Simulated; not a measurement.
Hs+, configuration [Rn] 5f14 6d5 7s2. Calculated with a radial shooting solver on a logarithmic mesh with Libxc functionals: Dirac Kohn-Sham, LDA (Slater exchange, Perdew-Wang correlation), spin-unpolarised, spherical densities, finite nucleus; open shells are shared between the two j in proportion to 2j + 1; Fermi nuclear charge, rms radius 5.97 fm (estimated from 0.836 A^(1/3) + 0.57 fm).

Radial electron density D(r) = 4 pi r^2 rho(r):

r (bohr)  D(r) (e/bohr)
0.002579          136.1
0.003003          150.1
0.003524          163.7
0.004102          174.8
0.004775          183.1
0.005604          188.1
0.006524          188.7
0.007656          185.1
0.008913          178.4
0.01046           169.8
0.01218           162.8
0.01418           159.7
0.01663           163.3
0.01937           174.0
0.02273           190.6
0.02646           206.5
0.03105           216.4
0.03614           214.6
0.04208           202.5
0.04938           186.3
0.05748           179.0
0.06746           187.4
0.07853           205.8
0.09216           218.9
0.1073            210.2
0.1249            182.6
0.1466            154.9
0.1706            150.0
0.2002            163.4
0.2331            168.1
0.2735            145.2
0.3185            106.8
0.3707            76.67
0.4351            66.25
0.5065            66.93
0.5944            63.59
0.6919            53.21
0.812             40.03
0.9453            29.51
1.1               21.50
1.291             15.02
1.503             10.38
1.764             6.950
2.054             4.761
2.41              3.135
2.806             1.964
3.267             1.089
3.833            0.4876
4.463            0.1837
5.237           0.05054
6.097           0.01113
7.154          0.001606
8.329         0.0001764

D(r) has 5 maxima, at r = 0.00617, 0.0328, 0.0944, 0.224, 0.515 bohr, and minima at 0.0143, 0.0575, 0.163, 0.449 bohr, inside which lie 2.21, 10.61, 30.30, 63.82 electrons.

The run behind this took 0.24 s of wall time on one thread (processor not recorded).
